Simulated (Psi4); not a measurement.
Input for Psi4:
```
memory 2 GB

molecule {
0 2
  C     1.01004519   -0.59141257    0.01804838
  C     2.39623104   -0.09879675   -0.00017113
  C     0.02437817    0.59306770   -0.01533662
  H     0.65780963   -1.63203892    1.64806878
  H     0.80953602   -1.21837179   -0.85418657
  Cl   -1.66354710    0.01486371   -0.00038923
  H     2.86745217    0.16131528   -0.92770128
  H     2.89985337    0.14732831    0.91380985
  H     0.15203642    1.22921107    0.85976434
  H     0.15313749    1.18022195   -0.92392847
}

set basis 3-21g
set reference uhf
set stability_analysis check
set scf_type pk

energy('scf')
print_variables()
```

What does this run give for the nuclear repulsion energy, total energy?


| Item | Result |
|---|---|
| nuclear repulsion energy | 148.1578 Eh |
| total energy | -573.551505 Ha |

One C–H bond of this 3-chloropropyl radical is stretched to 1.8 times its length. The SCF converged, but the stability check finds a negative eigenvalue (-0.113), so this UHF solution is unstable and a lower one exists. The total energy above isn't that of the UHF ground state.
